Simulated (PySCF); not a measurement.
# Spinor energies of Rf⁷⁷⁺ (rutherfordium, charge +77)

Start: [Ar] 3d9; 3d3/2 filled at m_j = -1/2, +1/2, +3/2; 3d5/2 filled at m_j = -5/2, -3/2, -1/2, +1/2, +3/2, +5/2. Calculated with PySCF 2.14 in an even-tempered Gaussian basis (15 s from 31 bohr⁻², ratio 2.8; 13 p from 40 bohr⁻², ratio 2.8; 8 d from 40 bohr⁻², ratio 2.8; 3 f from 140 bohr⁻², ratio 3): generalised Hartree-Fock with the X2C-1e Hamiltonian and a Gaussian nucleus; one run each with spin-orbit coupling (SO) screened by Boettger's factors, then bare. This is a chosen level, not necessarily the ground level.

```tsv
spinor shell	electrons	ε, screened SO (eV)	ε, bare SO (eV)	weight of nominal j (bare SO)	rms radius, bare SO (bohr)
1s1/2	2	-163617.6	-163609.8	1.000	0.0125
2s1/2	2	-36857.5	-36855.5	1.000	0.0507
2p1/2	2	-35895.5	-36056.0	1.000	0.0416
2p3/2	4	-28679.0	-28648.1	1.000	0.0530
3s1/2	2	-13562.4	-13561.9	1.000	0.128
3p1/2	2	-13134.5	-13173.7	1.000	0.120
3d3/2	3	-10729.5	-10753.7	1.000	0.120
3d5/2	6	-10383.1	-10369.3	1.000	0.125
```

**Question.** Where does 3p3/2 lie, and what is the 3p spin-orbit splitting (bare SO)?

**Answer.** At -11303.0 eV, 1870.7 eV above 3p1/2.

```
   quantity   screened SO       bare SO
E (hartree)  -32465.75470  -32474.78443
        M_J           3/2           3/2
       ⟨J²⟩         3.750         3.750
       ⟨L²⟩         6.311         6.327
       ⟨S²⟩         1.061         1.077
```

Each row is a mean over spinors that exchange with the open shell spreads, by up to 41.529 eV (3p1/2).

Breit and QED terms are absent; they matter most for the inner s and p1/2 levels.

Densities and radii are taken from the X2C orbitals without a picture-change correction, which distorts them close to the nucleus.
